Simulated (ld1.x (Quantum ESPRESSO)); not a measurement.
**Pseudopotential generation for Np: ultrasoft, PBEsol, scalar-relativistic.**

ld1.x (Quantum ESPRESSO) 7.5 was run on this input:

```
&input
   title='Np', zed=93., rel=1, dft='PBESOL', iswitch=3,
   config='[Rn] 5f3.5 6d1.5 7s2 7p0',
   nld=4, rlderiv=3.20, eminld=-6.0, emaxld=5.0, deld=0.02
 /
 &inputp
   pseudotype=3, tm=.true., lloc=-1, rcloc=2.70,
   nlcc=.true., new_core_ps=.true., rcore=0.60,
   which_augfun='PSQ', rmatch_augfun_nc=.true.,
   file_pseudopw='Np.UPF', file_wfcaegen='ae.wfc', file_wfcncgen='nc.wfc', file_beta='beta', file_chi='chi', file_wfcusgen='us.wfc'
 /
8
6S  1  0   2.00   0.00  2.25  2.60  0.0
7S  2  0   2.00   0.00  2.25  2.60  0.0
6P  2  1   6.00   0.00  0.70  0.75  0.0
7P  3  1   0.00   0.00  0.70  0.75  0.0
6D  3  2   1.50   0.00  2.15  2.95  0.0
6D  3  2   0.00   4.10  2.15  2.95  0.0
5F  4  3   3.50   0.00  0.95  1.10  0.0
5F  4  3   0.00   2.65  0.95  1.10  0.0
 &test
   configts(1)='5f3.5 6s2 6p6 6d1.5 7s2 7p0'
 /
```

Command:

```bash
ld1.x < Np.in > Np.out
```

Output (shortened: banner, matrices, multipoles, cross overlaps and the repeated all-electron block are left out):

```
[... start of the log left out ...]
      Integrated core pseudo-charge :  34.57
      Wfc-us  6S rcutus= 2.631  Estimated cut-off energy=     8.39 Ry
      Wfc-us  7S rcutus= 2.631  Estimated cut-off energy=    16.99 Ry
      Wfc-us  6P rcutus= 0.754  Estimated cut-off energy=   166.07 Ry
      Wfc-us  7P rcutus= 0.754  Estimated cut-off energy=   170.72 Ry
      Wfc-us  6D rcutus= 2.981  Estimated cut-off energy=    12.82 Ry
      Wfc-us  6D rcutus= 2.981  Estimated cut-off energy=    13.44 Ry
      Wfc-us  5F rcutus= 1.097  Estimated cut-off energy=   127.43 Ry
      Wfc-us  5F rcutus= 1.097  Estimated cut-off energy=   135.51 Ry

     Q pseudized with Bessel functions
     Expected ecutrho=     793.2435 due to l1=  1   l2=  3

       Warning: n=2, l=1 expected 0 nodes, found 1
       Setting wfc to zero for this iteration
       (This warning will only be printed once per wavefunction)

       Zero norm: self consistency problem; state:  3 (l=  1, j=0.0)

     ------------------- End of pseudopotential generation -------------------

     Computing logarithmic derivative in   3.19367

       Warning: n=1, l=0 expected 0 nodes, found 1
       Setting wfc to zero for this iteration
       (This warning will only be printed once per wavefunction)

       Zero norm: self consistency problem; state:  2 (l=  0, j=0.0)
       Zero norm: self consistency problem; state:  3 (l=  1, j=0.0)

 %%%%%%%%%%%%%%%%%%%%%%%%%%%%%%%%%%%%%%%%%%%%%%%%%%%%%%%%%%%%%%%%%%%%%%%%%%%%%%
     Error in routine chargeps (1):
     negative rho
 %%%%%%%%%%%%%%%%%%%%%%%%%%%%%%%%%%%%%%%%%%%%%%%%%%%%%%%%%%%%%%%%%%%%%%%%%%%%%%

     stopping ...
```

The run stopped because the pseudo-density turned negative during the self-consistent test, most likely because a state had been found with a wrong node count and its wave set to zero before.

The run took about 0.81 s on one core of a shared server CPU.
